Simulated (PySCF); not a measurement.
C$_{4}$H$_{4}$N (SMILES [c]1cc[nH]c1), doublet (typed; the unrestricted solution is spin-contaminated), at a GFN2-xTB geometry.

The PySCF input:
```python
from pyscf import gto, scf, cc

mol = gto.Mole()
mol.atom = '''
    H    -0.022168    0.025782    2.072187
    N    -0.011004    0.037225    1.065010
    C     0.015778    1.159625    0.282075
    C    -0.020268   -1.066645    0.268602
    C     0.022802    0.728539   -1.005338
    C     0.000547   -0.667354   -1.045536
    H     0.027217    2.144337    0.701227
    H    -0.040862   -2.056169    0.682023
    H    -0.000314   -1.299520   -1.909329
'''
mol.basis = '6-31g'
mol.charge = 0
mol.spin = 1
mol.verbose = 4
mol.build()

mf = scf.UHF(mol)
mf.kernel()

mycc = cc.CCSD(mf)
mycc.level_shift = 0.2
mycc.kernel()
et = mycc.ccsd_t()
print('E(CCSD(T)) = %.10f' % (mycc.e_tot + et))
mf.analyze()
```

Q: Predict the number of basis functions from CCSD(T)/6-31G in PySCF.

A: 53

Q: Give the coupled-cluster correlation energy (without the perturbative part) at the level CCSD(T)/6-31G.

A: -0.4660 Eh

These values belong to the state on which the SCF converged, which isn't shown to be the lowest.

Q: Roughly what does it cost on one core?

A: around 60 core-seconds (rough).
